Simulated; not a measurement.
Reactions of CH8N3V, SMILES `[CH3][V](=[NH])([NH2])[NH2]`.

Calculated with an electronic-structure code (gas phase, PBE0-D4/def2-TZVP geometries, no zero-point term in ΔE). CCSD(T)/CBS is the MP2 limit (def2-TZVPP, def2-QZVPP) plus CCSD(T) − MP2 in def2-TZVPP, frozen cores. This one scheme is used for every species. Functionals use def2-TZVPP. For V outer-core shells are correlated without core-valence functions, which leaves a few kJ/mol of doubt a bond. Scalar relativity is left out up to krypton. Each species was taken in one conformer, which may not be the lowest.

```
                                                                     reaction  ωB97X-V (kJ/mol)  CCSD/CBS(def2) (kJ/mol)  PBE-D4 (kJ/mol)
`[CH3][V](=[NH])([NH2])[NH2]` + `CNC` → `C[N](C)[V](=[NH])([NH2])[NH2]` + CH₄               -94                      -94             -107
     `[CH3][V](=[NH])([NH2])[NH2]` + H₂O → `[NH]=[V]([NH2])([NH2])[OH]` + CH₄              -131                     -117             -136
     `[CH3][V](=[NH])([NH2])[NH2]` + HCl → `[NH]=[V]([NH2])([NH2])[Cl]` + CH₄              -175                     -167             -183
      `[CH3][V](=[NH])([NH2])[NH2]` + H–F → `[NH]=[V]([NH2])([NH2])[F]` + CH₄              -181                     -159             -184
    `[CH3][V](=[NH])([NH2])[NH2]` + NH₃ → `[NH]=[V]([NH2])([NH2])[NH2]` + CH₄               -77                      -73              -83
```

Task: Give the CCSD(T)/CBS values in the same order. (Best estimate.)

Result: Computed: -107, -122, -174, -161, -78 kJ/mol.

Largest T1 diagnostic: 0.032, for `[NH]=[V]([NH2])([NH2])[NH2]`, so its coupled-cluster energy is less sure.

Wall times of runs on species here (2 to 13 atoms): CCSD(T)/def2-QZVPP single point (5 runs), 0.75 to 10 s each on 2 threads; PBE0-D4/def2-TZVP vibrational analysis (11 runs), 0.8 s to 6.2 min each on 2 to 4 threads, plus one NVIDIA H100 GPU for one of the runs. They ran on various AMD EPYC, Arm Neoverse and Intel Xeon processors (where recorded). Some hosts and some GPUs were shared with other jobs. The program was a development build.
